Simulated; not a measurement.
Reactions of C3H8OSi (`CC=C(O)[SiH3]`).

Calculated with an electronic-structure code (gas phase, PBE0-D4/def2-TZVP geometries, no zero-point term in ΔE). CBS: MP2 limit from def2 TZ/QZ plus the TZ coupled-cluster correction, frozen cores. This one scheme is used for every species. Double bonds are as drawn, so ΔE can hold a change between cis and trans. DFT in def2-TZVPP. Elements past krypton have def2 core potentials. For As, Br, Mg, Sb, W outer-core shells are correlated without core-valence functions, which leaves a few kJ/mol of doubt a bond. Scalar relativity is left out up to krypton. Each species was taken in one conformer, which may not be the lowest.

| reaction | CCSD(T)/CBS(def2) (kJ/mol) |
| --- | --- |
| `C/C=C(\O)[SiH3]` → `CC(C)[Si]O` | -104 |
| `C/C=C(\O)[SiH3]` + `N[SiH2][SiH2]N` → `CN[SiH2][SiH2]N` + `C=C(O)[SiH3]` | 53 |
| `C/C=C(\O)[SiH3]` + HBr → `C/C=C(\O)Br` + SiH₄ | ? |
| `C/C=C(\O)[SiH3]` + `[O]=[W]([OH])([OH])([Cl])[Cl]` → `C[O][W](=[O])([OH])([Cl])[Cl]` + `C=C(O)[SiH3]` | 45 |
| `C/C=C(\O)[SiH3]` + `[SiH3]C[AsH2]` → `[SiH3]C[AsH][SiH3]` + `C/C=C/O` | ? |
| `C/C=C(\O)[SiH3]` + `[NH2][Mg][OH]` → `[NH2][Mg][O][SiH3]` + `C/C=C/O` | ? |
| `C/C=C(\O)[SiH3]` + `[NH2][SbH2]` → `[SiH3][NH][SbH2]` + `C/C=C/O` | -64 |
| `C/C=C(\O)[SiH3]` + H₂ → `C/C=C/O` + SiH₄ | -26 |
| `C/C=C(\O)[SiH3]` + `O[Si](O)(F)Cl` → `O[Si](F)(Cl)O[SiH3]` + `C/C=C/O` | -110 |
| `C/C=C(\O)[SiH3]` + `O=C=C[SiH3]` → `O=C=C([SiH3])[SiH3]` + `C/C=C/O` | -44 |

Fill in the missing values. (Estimate.)

Computed: `C/C=C(\O)[SiH3]` + HBr → `C/C=C(\O)Br` + SiH₄: +42.1 kJ/mol; `C/C=C(\O)[SiH3]` + `[SiH3]C[AsH2]` → `[SiH3]C[AsH][SiH3]` + `C/C=C/O`: -33.3 kJ/mol; `C/C=C(\O)[SiH3]` + `[NH2][Mg][OH]` → `[NH2][Mg][O][SiH3]` + `C/C=C/O`: -131.1 kJ/mol.

Largest T1 diagnostic: 0.021, for `C[O][W](=[O])([OH])([Cl])[Cl]`.

Wall-clock times of runs on species here (2 to 15 atoms): PBE0-D4/def2-TZVPP single point (22 runs), 0.05 to 12 s each on 2 to 4 threads, plus one NVIDIA H100 GPU for 3 of the runs; PBE0-D4/def2-TZVP vibrational analysis (13 runs), 0.15 s to 3.5 min each on 2 to 4 threads. They ran on various AMD EPYC, Arm Neoverse and Intel Xeon processors (where recorded). Some hosts and some GPUs were shared, and the program was a development build.
